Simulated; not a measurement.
Dispersion coefficients C6 (hartree bohr^6) between ground-configuration atoms and ions, from the Casimir-Polder integral (3/pi) of alpha_A(iw) alpha_B(iw). Method: scalar-relativistic Kohn-Sham, exchange-only LDA, spin-polarised, spherical densities, finite nucleus; open shells are filled with parallel spins first (spin-orbit coupling, left out, can overturn this in heavy ions); Fermi nuclear charge, rms radius of each element as measured or else 0.836 A^(1/3) + 0.57 fm; computed with a radial shooting solver on a logarithmic mesh with Libxc functionals. Response by self-consistent Sternheimer equations with the Hartree and adiabatic exchange-only LDA kernel, the relativistic mass of each level held fixed and spin-orbit coupling left out. For heavy and open-shell atoms this level of theory can miss by tens of per cent.

\begin{tabular}{lrrrrrrrr}
C6 & Hf2+ & Nd2+ & Ho2+ & Se+ & Li & Sn2+ & Sg2+ & Si \\ \hline
Hf2+ & 90.07 &  &  &  &  &  &  &  \\
Nd2+ & 77.73 & 69.28 &  &  &  &  &  &  \\
Ho2+ & 62.19 & 55.79 & 45.30 &  &  &  &  &  \\
Se+ & 90.25 & 77.85 & 61.97 & 92.62 &  &  &  &  \\
Li & 234.8 & 180.5 & 133.9 & 219.8 & 1260 &  &  &  \\
Sn2+ & 86.13 & 74.38 & 59.52 & 87.24 & 212.6 & 82.88 &  &  \\
Sg2+ & 130.1 & 112.5 & 90.09 & 131.7 & 321.0 & 125.1 & 189.0 &  \\
Si & 177.1 & 143.0 & 111.2 & 178.8 & 598.8 & 168.9 & 254.4 & 400.0 \\
\end{tabular}

Static polarisabilities (bohr^3): Hf2+ ([Xe] 4f14 5d2) 17.38, Nd2+ ([Xe] 4f4) 14.48, Ho2+ ([Xe] 4f11) 9.455, Se+ ([Ar] 3d10 4s2 4p3) 14.81, Li ([He] 2s1) 152.4, Sn2+ ([Kr] 4d10 5s2) 14.66, Sg2+ ([Rn] 5f14 6d3 7s1) 22.25, Si ([Ne] 3s2 3p2) 47.41. The combination rule 2 Ca Cb / ((alpha_b/alpha_a) Ca + (alpha_a/alpha_b) Cb) gives 256.1 for Sg2+-Si, against 254.4 from the integral.

Time and hardware: 8 timed runs behind this took 0.15 to 2.6 s of wall time each (median 1.5 s), on one thread (processor not recorded).
